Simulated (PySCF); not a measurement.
## Working out the ionisation energy of Po

Po [Xe] 4f14 5d10 6s2 6p4 (3P) → Po⁺ [Xe] 4f14 5d10 6s2 6p3 (4S). Computed with PySCF 2.14 in aug-cc-pVDZ-PP with ECP60MDF, with a scalar-relativistic core potential. Frozen: 5s2 5p6 5d10. Energies in hartree (1 hartree = 27.21139 eV):

| part | Po (lower) | Po⁺ (upper) |
| --- | --- | --- |
| UHF | -236.720110 | -236.454173 |
| CCSD correlation | -0.065545 | -0.047542 |
| (T) | -0.000954 | -0.000442 |

Question: What does Hartree-Fock give?

Answer: (-236.454173) − (-236.720110) = 0.265937 hartree = 7.237 eV.

Question: What do CCSD and CCSD(T) give?

Answer: The CCSD correlation energies differ by 0.018003 hartree = 0.490 eV and the triples by 0.000512 hartree = 0.014 eV, so CCSD gives 7.727 eV and CCSD(T) 7.741 eV.

Reference: 8.418 eV (measured; NIST Atomic Spectra Database, ionization energies), between the lowest levels; spin-orbit coupling is absent from the calculation.

A double-zeta basis recovers only part of the correlation energy.

What remains against the reference includes basis incompleteness, the frozen core and higher excitations.

Run times: of two of the runs behind this (PySCF), the shorter took 0.11 s of wall time and the longer 0.13 s, on one thread of AMD EPYC 9R45. The hosts were shared with other jobs. Work shared with other runs, such as the integrals, isn't counted.
